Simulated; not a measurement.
Bk3+, configuration [Rn] 5f8. Calculated with a radial shooting solver on a logarithmic mesh with Libxc functionals: scalar-relativistic Kohn-Sham, LDA (Slater exchange, Perdew-Wang correlation), spin-polarised, spherical densities, finite nucleus; open shells are filled with parallel spins first (spin-orbit coupling, left out, can overturn this in heavy ions); Fermi nuclear charge, rms radius 5.82 fm (estimated from 0.836 A^(1/3) + 0.57 fm).

Unscreened Slater integrals over Kohn-Sham orbitals (eV). They are taken over the spin-up orbitals.

integral,value
"F0(5f,5f)",21.531
"F2(5f,5f)",10.693
"F4(5f,5f)",6.9754
"F6(5f,5f)",5.1182
"F0(5f,6p)",17.129
"F2(5f,6p)",7.5957
"G2(5f,6p)",4.9581
"G4(5f,6p)",3.6743
"F0(5f,6s)",19.715
"G3(5f,6s)",6.1964
"F0(6p,6p)",15.174
"F2(6p,6p)",8.3170
"F0(6p,6s)",16.578
"G1(6p,6s)",10.241
"F0(6s,6s)",18.685

Derived for the open shells (J is the average intra-shell exchange parameter used in DFT+U). 5f: F4/F2 = 0.652, F6/F2 = 0.479, J = (286 F2 + 195 F4 + 250 F6)/6435 = 0.8855 eV.

The run behind this took 2.8 s of wall time on one thread (processor not recorded).
